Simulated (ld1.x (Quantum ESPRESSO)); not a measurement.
# Scattering properties, PAW potential for Gd

ld1.x (Quantum ESPRESSO) 7.5 input, shortened:

```
&input
   title='Gd', zed=64., rel=2, dft='PBE', iswitch=3,
   config='[Xe] 4f7 5d1 6s1.75 6p0', rel_dist='average'
 /
 &inputp
   pseudotype=3, lpaw=.true., tm=.true., lloc=-2, rcloc=1.45,
   nlcc=.true., new_core_ps=.true.,
   which_augfun='BESSEL', rmatch_augfun=0.90
 /
8
5S  1  0   2.00   0.00  1.70  2.15  0.0
6S  2  0   1.75   0.00  1.70  2.15  0.0
5P  2  1   6.00   0.00  2.10  2.55  0.0
6P  3  1   0.00   0.00  2.10  2.55  0.0
5D  3  2   1.00   0.00  2.25  2.55  0.0
5D  3  2   0.00   0.95  2.25  2.55  0.0
4F  4  3   7.00   0.00  1.00  1.20  0.0
4F  4  3   0.00   0.05  1.00  1.20  0.0
 &test
   configts(1)='4f7 5s2 5p6 5d1 6s1.75 6p0'
 /
```

Open shells are filled in proportion to 2j + 1 (rel_dist='average').

The phase is arctan(r·u′/u) with u = r·R(r), unwrapped; energies in Ry, scanned from -6 to 5 Ry. A pole is an energy at which the radial function vanishes at the test radius. The pseudo phase is shifted by a multiple of π to meet the all-electron one at the reference energy, and phase errors are pseudo minus all-electron; the curves can meet again beyond the range given. Levels narrower than the energy grid can be missing from the lists of poles.

```csv
channel,radius (bohr),reference energy (Ry),"poles, all-electron","poles, pseudo",unbroken range about the reference energy with phases within 0.05 rad,phase error 1 Ry above the reference energy (rad)
s,2.75,-0.39,"-3.67, 3.14","-3.67, 2.53, 4.99",below 2.5,-0.010
p1/2,2.75,-0.19,"-2.15, 4.32","-2.15, 4.23",the whole range,-0.013
p3/2,2.75,-0.17,"-1.76, 4.78","-1.76, 4.81",the whole range,-0.002
d3/2,2.75,-0.30,0.63,0.63,the whole range,+0.000
d5/2,2.75,-0.28,0.70,0.70,the whole range,+0.000
f5/2,2.75,-0.78,"-0.74, 3.74","-0.74, 3.73",the whole range,+0.000
f7/2,2.75,-0.72,"-0.69, 3.76","-0.69, 3.77",the whole range,+0.000
```

The ghost test of this file was not conclusive.

Phases in the f5/2 channel:

```
E (Ry)  all-electron  pseudo
 -6.00         1.429   1.429
 -5.48         1.423   1.423
 -4.96         1.416   1.416
 -4.44         1.408   1.408
 -3.92         1.399   1.399
 -3.40         1.388   1.388
 -2.88         1.375   1.375
 -2.36         1.358   1.358
 -1.84         1.334   1.334
 -1.32         1.295   1.295
 -0.80        -0.210  -0.210
 -0.28        -1.870  -1.870
  0.24        -1.969  -1.969
  0.76        -2.146  -2.146
  1.28        -2.638  -2.638
  1.80        -3.794  -3.795
  2.32        -4.364  -4.365
  2.84        -4.561  -4.562
  3.36        -4.662  -4.662
  3.88        -4.729  -4.730
  4.40        -4.787  -4.787
  4.92        -4.849  -4.849
```

Timing: the run behind this took 3.7 s (wall time) on one thread (processor not recorded).
